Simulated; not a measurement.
Reactions of CH8AlClSi2, SMILES `C[Si]([AlH2])([SiH3])Cl`.

Isolated molecules relaxed with PBE0-D4/def2-TZVP; ΔE leaves out vibrations. CBS: MP2 limit from def2 TZ/QZ plus the TZ coupled-cluster correction, frozen cores. This one scheme is used for every species. Functionals use def2-TZVPP. Elements past krypton have def2 core potentials. For I, Sn outer-core shells are correlated without core-valence functions, which leaves a few kJ/mol of doubt a bond. Each species was taken in one conformer, which may not be the lowest.

```
                                                                                             reaction  ωB97M-V (kJ/mol)  r2SCAN-D4 (kJ/mol)  CCSD(T)/CBS(def2) (kJ/mol)
                     `C[Si]([AlH2])([SiH3])Cl` + `OC[SiH2]S` → `[SiH3]OC[SiH2]S` + `C[SiH]([AlH2])Cl`               -83                 -74                         -80
                         `C[Si]([AlH2])([SiH3])Cl` + `C=C(N)I` → `C=C(I)NC` + `[AlH2][SiH]([SiH3])Cl`                65                  65                          63
                               `C[Si]([AlH2])([SiH3])Cl` + `BNC` → `BN(C)[SiH3]` + `C[SiH]([AlH2])Cl`               -29                 -18                         -28
`C[Si]([AlH2])([SiH3])Cl` + `[NH2][Al]([NH2])[OH]` → `[NH2][Al]([NH2])[O][SiH3]` + `C[SiH]([AlH2])Cl`              -109                -100                        -106
          `C[Si]([AlH2])([SiH3])Cl` + `[AlH2][S][SiH3]` → `[SiH3][AlH][S][SiH3]` + `C[SiH]([AlH2])Cl`                 0                  -2                          -3
                           `C[Si]([AlH2])([SiH3])Cl` + `NB(O)O` → `NB(O)O[SiH3]` + `C[SiH]([AlH2])Cl`               -85                 -76                         -83
                             `C[Si]([AlH2])([SiH3])Cl` + `CC=N` → `C/C=N\[SiH3]` + `C[SiH]([AlH2])Cl`               -26                 -19                         -22
          `C[Si]([AlH2])([SiH3])Cl` + `[NH2][SnH2][OH]` → `C[O][SnH2][NH2]` + `[AlH2][SiH]([SiH3])Cl`                97                  97                          96
```

Largest T1 diagnostic: 0.013, for `[NH2][SnH2][OH]`.

Wall times of runs on species here (8 to 13 atoms): PBE0-D4/def2-TZVPP single point (19 runs), 0.85 to 6.5 s each; B97M-V/def2-TZVPP single point (17 runs), 2.5 to 21 s each; PBE0-D4/def2-TZVP relaxation (19 runs), 4.7 s to 5.1 min each; PBE0-D4/def2-TZVP vibrational analysis (17 runs), 28 s to 4.9 min each. They ran on 2 to 4 threads of various Arm Neoverse and Intel Xeon processors (where recorded). Some hosts were shared with other jobs. The program was a development build.
